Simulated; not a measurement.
Nudged elastic band run: BFH2OSi

The input (input.yaml):

```yaml
crystal:
  periodic: [false, false, false]
  atoms:
    - { symbol: F, position_ang: [0.34874, -2.273931, 0.870247] }
    - { symbol: B, position_ang: [0.24296, -1.027253, 0.436425] }
    - { symbol: O, position_ang: [1.061008, 0.034763, 0.528562] }
    - { symbol: Si, position_ang: [-0.428863, 0.574061, -0.392816] }
    - { symbol: H, position_ang: [-0.075712, 1.024409, -1.776608] }
    - { symbol: H, position_ang: [-1.148133, 1.667952, 0.3342] }
basis:
  gaussian: { orbitals: def2-SVP }
hamiltonian:
  xc: blyp
neb:
  order_check: false
  images: 7
  f_tol: 0.03
  max_iterations: 60
  final_atoms:
    - { symbol: F, position_ang: [0.35280647, -1.41975872, 0.68379474] }
    - { symbol: B, position_ang: [0.04400668, -0.33258188, -0.07105854] }
    - { symbol: O, position_ang: [0.97233877, 0.14503071, -0.94708682] }
    - { symbol: Si, position_ang: [-1.83432543, 0.53466646, 0.04079343] }
    - { symbol: H, position_ang: [1.81821384, -0.35247298, -0.91708179] }
    - { symbol: H, position_ang: [-1.35304033, 1.42511741, 1.21064898] }
  initial_path:
    images:
      - { positions_ang: [[0.34874, -2.273931, 0.870247], [0.24296, -1.027253, 0.436425], [1.061008, 0.034763, 0.528562], [-0.428863, 0.574061, -0.392816], [-0.075712, 1.024409, -1.776608], [-1.148133, 1.667952, 0.3342]] }
      - { positions_ang: [[0.37158573, -2.22789321, 0.86221782], [0.22462089, -1.00069123, 0.40313655], [1.02684257, 0.05611579, 0.39553532], [-0.51982485, 0.5581426, -0.40901886], [0.030204, 0.9357569, -1.5806509], [-1.13342834, 1.67857015, 0.32879008]] }
      - { positions_ang: [[0.39443145, -2.18185542, 0.85418864], [0.20628178, -0.97412947, 0.36984809], [0.99267714, 0.07746858, 0.26250863], [-0.61078671, 0.54222421, -0.42522172], [0.13612001, 0.8471048, -1.3846938], [-1.11872367, 1.6891883, 0.32338016]] }
      - { positions_ang: [[0.41727718, -2.13581762, 0.84615946], [0.18794267, -0.9475677, 0.33655964], [0.95851171, 0.09882136, 0.12948195], [-0.70174856, 0.52630581, -0.44142458], [0.24203601, 0.75845271, -1.1887367], [-1.10401901, 1.69980644, 0.31797024]] }
      - { positions_ang: [[0.44012291, -2.08977983, 0.83813028], [0.16960355, -0.92100594, 0.30327119], [0.92434628, 0.12017415, -0.00354473], [-0.79271042, 0.51038742, -0.45762744], [0.34795202, 0.66980061, -0.9927796], [-1.08931434, 1.71042459, 0.31256031]] }
      - { positions_ang: [[0.4182938, -1.92227455, 0.79954639], [0.13820434, -0.77389992, 0.20968875], [0.93634441, 0.12638829, -0.23943025], [-1.05311417, 0.51645718, -0.33302223], [0.71551747, 0.41423221, -0.97385515], [-1.15524584, 1.63909779, 0.53708248]] }
      - { positions_ang: [[0.39646469, -1.75476927, 0.76096251], [0.10680512, -0.62679391, 0.11610632], [0.94834253, 0.13260243, -0.47531577], [-1.31351793, 0.52252694, -0.20841701], [1.08308293, 0.15866381, -0.9549307], [-1.22117734, 1.567771, 0.76160464]] }
      - { positions_ang: [[0.37463558, -1.587264, 0.72237862], [0.0754059, -0.47968789, 0.02252389], [0.96034065, 0.13881657, -0.7112013], [-1.57392168, 0.5285967, -0.08381179], [1.45064838, -0.09690459, -0.93600624], [-1.28710884, 1.4964442, 0.98612681]] }
      - { positions_ang: [[0.35280647, -1.41975872, 0.68379474], [0.04400668, -0.33258188, -0.07105854], [0.97233877, 0.14503071, -0.94708682], [-1.83432543, 0.53466646, 0.04079343], [1.81821384, -0.35247298, -0.91708179], [-1.35304033, 1.42511741, 1.21064898]] }
```

Run as:

```bash
$ dft run input.yaml --threads 1 --pin off --max-ram 2048MiB --backend cpu --events-out ev --progress --plain --runs-dir out
```

Output, in part (warnings, iteration lines, the closing report on the highest movable image, with atoms numbered from 0):

```
NEB end point (image 0): max|allowed force component| = 4.692e-3 eV/Å (the criterion of neb.relax_end_points is 1.000e-2)
NEB end point (image 8): max|allowed force component| = 1.637e-2 eV/Å (the criterion of neb.relax_end_points is 1.000e-2)
NEB iter   1: max|band force component| = 1.641e2 eV/Å  barrier→ = 24.4009 eV  barrier← = 23.3095 eV  Δτ_max = 0.1963 Å  (244 SCF iters)
NEB iter   2: max|band force component| = 1.999e1 eV/Å  barrier→ = 4.0954 eV  barrier← = 3.0041 eV  Δτ_max = 0.1960 Å  (222 SCF iters)
NEB iter   3: max|band force component| = 1.378e1 eV/Å  barrier→ = 2.7009 eV  barrier← = 1.6095 eV  Δτ_max = 0.1968 Å  (232 SCF iters)
NEB iter   4: max|band force component| = 6.418e0 eV/Å  barrier→ = 2.5771 eV  barrier← = 1.4857 eV  Δτ_max = 0.1989 Å  (237 SCF iters)
NEB iter   5: max|band force component| = 3.434e0 eV/Å  barrier→ = 2.5649 eV  barrier← = 1.4735 eV  Δτ_max = 0.1929 Å  (234 SCF iters)
NEB iter   6: max|band force component| = 2.394e0 eV/Å  barrier→ = 2.5164 eV  barrier← = 1.4250 eV  Δτ_max = 0.1978 Å  (221 SCF iters)
NEB iter   7: max|band force component| = 1.907e0 eV/Å  barrier→ = 2.5648 eV  barrier← = 1.4734 eV  Δτ_max = 0.1957 Å  (221 SCF iters)
NEB iter   8: max|band force component| = 4.656e0 eV/Å  barrier→ = 2.2355 eV  barrier← = 1.1441 eV  Δτ_max = 0.1019 Å  (225 SCF iters)
NEB iter   9: max|band force component| = 9.656e-1 eV/Å  barrier→ = 2.0189 eV  barrier← = 0.9276 eV  Δτ_max = 0.1938 Å  (217 SCF iters)
NEB iter  10: max|band force component| = 2.413e0 eV/Å  barrier→ = 2.0067 eV  barrier← = 0.9153 eV  Δτ_max = 0.1009 Å  (218 SCF iters)
NEB iter  11: max|band force component| = 1.311e0 eV/Å  barrier→ = 1.9736 eV  barrier← = 0.8823 eV  Δτ_max = 0.2000 Å  (214 SCF iters)
NEB iter  12: max|band force component| = 1.459e0 eV/Å  barrier→ = 1.9566 eV  barrier← = 0.8652 eV  Δτ_max = 0.1012 Å  (225 SCF iters)
NEB iter  13: max|band force component| = 1.164e0 eV/Å  barrier→ = 1.9145 eV  barrier← = 0.8232 eV  CI = image 2  Δτ_max = 0.2000 Å  (225 SCF iters)
NEB iter  14: max|band force component| = 5.298e-1 eV/Å  barrier→ = 2.3432 eV  barrier← = 1.2518 eV  CI = image 2  Δτ_max = 0.1194 Å  (223 SCF iters)
NEB iter  15: max|band force component| = 4.383e-1 eV/Å  barrier→ = 2.3444 eV  barrier← = 1.2530 eV  CI = image 2  Δτ_max = 0.0580 Å  (212 SCF iters)
NEB iter  16: max|band force component| = 2.648e-1 eV/Å  barrier→ = 2.3535 eV  barrier← = 1.2621 eV  CI = image 2  Δτ_max = 0.0923 Å  (207 SCF iters)
NEB iter  17: max|band force component| = 2.964e-1 eV/Å  barrier→ = 2.3521 eV  barrier← = 1.2608 eV  CI = image 2  Δτ_max = 0.0466 Å  (201 SCF iters)
NEB iter  18: max|band force component| = 2.948e-1 eV/Å  barrier→ = 2.3509 eV  barrier← = 1.2595 eV  CI = image 2  Δτ_max = 0.0233 Å  (209 SCF iters)
NEB iter  19: max|band force component| = 6.775e-1 eV/Å  barrier→ = 2.3508 eV  barrier← = 1.2595 eV  CI = image 2  Δτ_max = 0.0117 Å  (192 SCF iters)
NEB iter  20: max|band force component| = 8.514e-2 eV/Å  barrier→ = 2.3508 eV  barrier← = 1.2595 eV  CI = image 2  Δτ_max = 0.0220 Å  (202 SCF iters)
NEB iter  21: max|band force component| = 4.460e-2 eV/Å  barrier→ = 2.3508 eV  barrier← = 1.2595 eV  CI = image 2  Δτ_max = 0.0093 Å  (193 SCF iters)
NEB iter  22: max|band force component| = 1.996e-2 eV/Å  barrier→ = 2.3508 eV  barrier← = 1.2595 eV  CI = image 2  Δτ_max = 0.0000 Å  (374 SCF iters)
Total energy: -13342.34768310 eV, -490.3222335859 hartree
Atom 0 at     0.327792    -1.916098     1.044057 Å, force    -0.000043    -0.000046     0.000271 eV/Å
Atom 1 at     0.197337    -0.846048     0.266905 Å, force    -0.000906     0.001008    -0.000825 eV/Å
Atom 2 at     1.185373    -0.058782    -0.201042 Å, force     0.000313    -0.000241    -0.000028 eV/Å
Atom 3 at    -0.965763     0.566650    -0.559935 Å, force     0.000573    -0.000899     0.000892 eV/Å
Atom 4 at     0.593821     0.720535    -1.117621 Å, force     0.000085     0.000338    -0.000116 eV/Å
Atom 5 at    -1.338560     1.533743     0.567646 Å, force    -0.000022    -0.000161    -0.000194 eV/Å
Dipole moment:    -0.262209     0.106530    -0.097576 e Å
```

The run converged. The profile has 2 maxima (images 2, 6) with wells between them (image 5): this band takes more than one step, which may be the mechanism or a detour left from its start path. Neighbouring images differ by up to 1.5 eV, so the band resolves the path poorly. A vibrational analysis at the climbing image gives one clearly imaginary mode, 1456i cm⁻¹: a first-order saddle point. The orbitals stay closed-shell, which can raise the energy where a bond breaks towards radicals; this wasn't checked here.

Final band (atoms are numbered from 1 in the order of the input):

```tsv
image	path coordinate (Å)	energy (eV)	O3–Si4 (Å)	Si4–H5 (Å)	O3–H5 (Å)
0	0.00	0.00	1.83	1.50	2.75
1	0.77	0.88	2.01	1.47	2.11
2	1.53	2.35	2.27	1.66	1.34
3	2.10	1.53	2.59	2.28	1.00
4	2.67	1.22	3.00	2.91	0.98
5	3.23	1.18	3.17	3.24	0.97
6	3.80	1.46	3.10	3.46	0.97
7	4.37	1.32	2.91	3.70	0.97
8	4.93	1.09	3.00	3.88	0.98
```

Time of the run: 4 min on 1 thread of Arm Neoverse V2, on a shared host, peak memory 0.12 GiB.
